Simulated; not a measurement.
`[CH3][SbH][CH2]N` and `[CH3][SbH][CH2]S` differ in one atom or group.

PBE0-D4/def2-TZVP geometries, multiplicity 1. Each molecule was computed in one conformer, which needn't be the lowest.

Elements past krypton have def2 core potentials.

```csv
property,`[CH3][SbH][CH2]N`
LUMO energy (B3LYP/def2-TZVPP) / eV,-0.33
HOMO energy (PBE/def2-TZVPP) / eV,-4.83
HOMO energy (ωB97M-V/def2-TZVPP) / eV,-8.06
LUMO energy (ωB97M-V/def2-TZVPP) / eV,1.41
HOMO energy (PBE0/def2-TZVPP) / eV,-5.95
size of the dipole moment (B3LYP/def2-TZVPP) / D,0.84
```

**Question.** What does the change do to each property? (An estimate is asked.)

**Answer.** The program gave:
```
                                        property  `[CH3][SbH][CH2]S`  shift
             LUMO energy (B3LYP/def2-TZVPP) / eV               -0.78  -0.45
               HOMO energy (PBE/def2-TZVPP) / eV               -5.30  -0.47
           HOMO energy (ωB97M-V/def2-TZVPP) / eV               -8.47  -0.41
           LUMO energy (ωB97M-V/def2-TZVPP) / eV                1.09  -0.32
              HOMO energy (PBE0/def2-TZVPP) / eV               -6.39  -0.44
size of the dipole moment (B3LYP/def2-TZVPP) / D                0.97   0.13
```

Dipoles are sizes alone; their direction can turn.

B3LYP here is the variant with VWN-RPA as its local correlation; programs differ in this.

Spin–orbit coupling is left out; it splits and shifts lone-pair levels of the heavy atoms by tenths of an eV.

Positive LUMOs are unbound, so they and the gaps depend on the basis.

Wall times of runs on species here (11 to 12 atoms): PBE0-D4/def2-TZVPP single point (2 runs), 3.1 to 3.3 s each; wB97M-V/def2-TZVPP single point (2 runs), 12 to 13 s each; PBE0-D4/def2-TZVP relaxation (2 runs), 36 to 39 s each. They ran on 4 threads of Arm Neoverse V1 or Arm Neoverse V2. The hosts were shared, and the program was a development build.
